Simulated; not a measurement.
Reactions of C$_{2}$H$_{7}$FO$_{2}$Si$_{2}$, SMILES `O[SiH2]C=C[SiH](O)F`.

Program: an electronic-structure code. Geometries: PBE0-D4/def2-TZVP. ΔE: electronic, gas phase. CCSD(T)/CBS is the MP2 limit (def2-TZVPP, def2-QZVPP) plus CCSD(T) − MP2 in def2-TZVPP, frozen cores. This one scheme is used for every species. Double bonds are as drawn, so ΔE can hold a change between cis and trans. Functionals use def2-TZVPP. One conformer a species, not always the lowest.

| reaction | CCSD(T)/CBS(def2) (kJ/mol) |
| --- | --- |
| `O[SiH2]/C=C\[SiH](O)F` + `O[SiH2][SiH](O)Cl` → `O[Si@H](Cl)[Si@@H](O)F` + `O[SiH2]/C=C\[SiH2]O` | 13 |
| `O[SiH2]/C=C\[SiH](O)F` + H₂O → `O[SiH2]/C=C\[SiH](O)O` + H–F | ? |
| `O[SiH2]/C=C\[SiH](O)F` → `O[SiH](O)/C=C\[SiH2]F` | 6 |
| `O[SiH2]/C=C\[SiH](O)F` → `O/C=C/[SiH2]O` + `F[SiH]` | 381 |
| `O[SiH2]/C=C\[SiH](O)F` + H₂ → `O[SiH2]/C=C\[SiH2]O` + H–F | ? |
| `O[SiH2]/C=C\[SiH](O)F` + `O[SiH2]F` → `O[SiH](F)O[SiH2]F` + `C=C[SiH2]O` | -122 |
| `O[SiH2]/C=C\[SiH](O)F` → `C=C[Si@@H](O)[Si@@H](O)F` | ? |
| `O[SiH2]/C=C\[SiH](O)F` → `C=C[SiH2][Si](O)(O)F` | -3 |
| `O[SiH2]/C=C\[SiH](O)F` + `CN(C)[SiH3]` → `O[SiH2]/C=C\[SiH2]O` + `CN([SiH3])CF` | 212 |
| `O[SiH2]/C=C\[SiH](O)F` + `C[SiH](O)O[SiH2]O` → `C[Si@H](O)O[Si@@H](O)F` + `O[SiH2]/C=C\[SiH2]O` | -7 |

Task: Fill in the missing values. (Estimate.)

Result: The calculation gave: `O[SiH2]/C=C\[SiH](O)F` + H₂O → `O[SiH2]/C=C\[SiH](O)O` + H–F: +51.2 kJ/mol; `O[SiH2]/C=C\[SiH](O)F` + H₂ → `O[SiH2]/C=C\[SiH2]O` + H–F: +142.0 kJ/mol; `O[SiH2]/C=C\[SiH](O)F` → `C=C[Si@@H](O)[Si@@H](O)F`: +33.7 kJ/mol.

Largest T1 diagnostic: 0.015, for `F[SiH]`.

Wall-clock times of runs on species here (2 to 15 atoms): CCSD(T)/def2-QZVPP single point (4 runs), 0.15 to 4.4 s each on 2 threads; PBE0-D4/def2-TZVP relaxation (20 runs), 0.15 s to 2.1 min each on 2 to 4 threads, plus one NVIDIA H100 GPU for 8 of the runs. They ran on various AMD EPYC, Arm Neoverse and Intel Xeon processors (where recorded). Some hosts and some GPUs were shared with other jobs. The program was a development build.
